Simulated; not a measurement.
Frontier orbitals of `FCOB[SiH3]`.

Charge 0, multiplicity 1. All single points use the PBE0-D4/def2-TZVP geometry. It is one conformer, not always the lowest. Basis def2-TZVPP.

Orbital energies of one run (eV). Highest occupied ones, from the top: -6.94, -8.62, -8.65, -8.75, -9.58, -9.98, -10.50, -10.99, -13.47, -13.68, -13.94, -15.01, -18.59, -28.15. Empty: -2.12, 0.40, 0.88, 1.06, 1.43, 2.00.

(1) Which functional gave them?
A. r2SCAN
B. ωB97X-V
C. HSE06 (plane-wave form)
D. CAM-B3LYP

Results:

(1) A. HOMO energies: r2SCAN -6.94, ωB97X-V -10.34, CAM-B3LYP -9.35, HSE06 -7.57 eV.

Wall time of a run on this molecule: PBE0-D4/def2-TZVP vibrational analysis, 2.7 min. It ran on 4 threads of virtual AMD Turin. Shared host; development build.
